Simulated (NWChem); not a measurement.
```tsv
	SMILES	formula	geometry optimised at
A	C(=N)=O	CHNO	B3LYP/6-31G* (spherical d)
B	[SiH3][GeH3]	GeSiH6	B3LYP/6-31G* (spherical d)
C	[Cl][HfH2][Cl]	HfH2Cl2	PBE0/def2-SVP
D	[F][Ga]	GaF, singlet	PBE0/def2-SVP
```

**Question.** Rank by lowest singlet excitation energy, lowest first, as NWChem gives it at B3LYP/def2-SVPD, TDA; def2 core potentials past Kr.

**Answer.** C (4.38 eV), D (5.99 eV), A (6.45 eV), B (7.15 eV)
